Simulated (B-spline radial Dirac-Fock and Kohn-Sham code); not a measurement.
## Electron momentum distribution of Rn⁴⁹⁺: Compton profiles

System: the Rn⁴⁹⁺ ion, [Kr] 4d1.

Input of the calculation (task.json; shells as n, l, electrons):

```json
{"items": [{
  "Z": 86,
  "q": 49,
  "cfg": [[1, 0, 2], [2, 0, 2], [2, 1, 6], [3, 0, 2], [3, 1, 6], [3, 2, 10], [4, 0, 2], [4, 1, 6], [4, 2, 1]],
  "A": 222,
  "rrms": 5.6915,
  "do": ["scatter"],
  "s": [0.0, 0.03, 0.04, 0.06, 0.07, 0.09, 0.11, 0.14, 0.18, 0.23, 0.29, 0.37, 0.47, 0.6, 0.76, 0.97, 1.23, 1.56, 1.98, 2.51, 3.18, 4.04, 5.13],
  "pz": [0, 0.1, 0.2, 0.3, 0.4, 0.5, 0.6, 0.8, 1.0, 1.2, 1.4, 1.6, 1.8, 2.0, 2.5, 3.0, 4.0, 5.0, 7.0, 10.0, 15.0, 20.0, 30.0, 40.0, 60.0, 100.0],
  "hv_scatter": [1000, 2000, 5000, 8047.8, 17479.3, 20000, 30000, 50000]
}]}
```

Command: `python xray_run.py task.json out`

Level of theory: the impulse approximation on configuration-average Dirac-Fock orbitals; a radial B-spline solver. pz is in atomic units of momentum; subshell profiles are per electron, for a selection of subshells; open shells are spread over both j values by their weights.

| pz | J total | J 3s1/2 | J 4p3/2 | J 4d3/2 | J 4d5/2 |
| --- | --- | --- | --- | --- | --- |
| 2.5 | 1.387 | 0.0557 | 0.0701 | 0.0535 | 0.0544 |
| 3 | 1.338 | 0.0528 | 0.0669 | 0.0533 | 0.0541 |
| 4 | 1.221 | 0.0462 | 0.0572 | 0.0519 | 0.0526 |
| 5 | 1.092 | 0.0390 | 0.0442 | 0.0486 | 0.0490 |
| 7 | 0.8568 | 0.0251 | 0.0201 | 0.0359 | 0.0356 |
| 10 | 0.6362 | 0.0111 | 0.00771 | 0.0142 | 0.0135 |
| 15 | 0.4053 | 0.00511 | 0.00584 | 0.00332 | 0.00341 |
| 20 | 0.2445 | 0.00483 | 0.00180 | 0.00303 | 0.00310 |
| 30 | 0.1026 | 0.00182 | 0.000531 | 0.00110 | 0.00102 |
| 40 | 0.05050 | 0.000376 | 0.000404 | 0.000273 | 0.000235 |
| 60 | 0.01671 | 0.000159 | 9.82e-05 | 2.07e-05 | 1.55e-05 |
| 100 | 0.003757 | 7.36e-05 | 6.15e-06 | < 1e-6 | < 1e-6 |

Question: What is the peak value J(0), and which subshell contributes most to it?

Answer: J(0) = 1.499. The 4p3/2 subshell gives the largest part, 20 %.

Mean momentum ⟨p⟩ by subshell (a.u.): 1s1/2 98.3, 2s1/2 35.1, 2p1/2 45.7, 2p3/2 38.2, 3s1/2 17.9, 3p1/2 21.3, 3p3/2 19.1, 3d3/2 22.8, 3d5/2 22.1, 4s1/2 10.9, 4p1/2 12.2, 4p3/2 11.4, 4d3/2 12.9, 4d5/2 12.7.
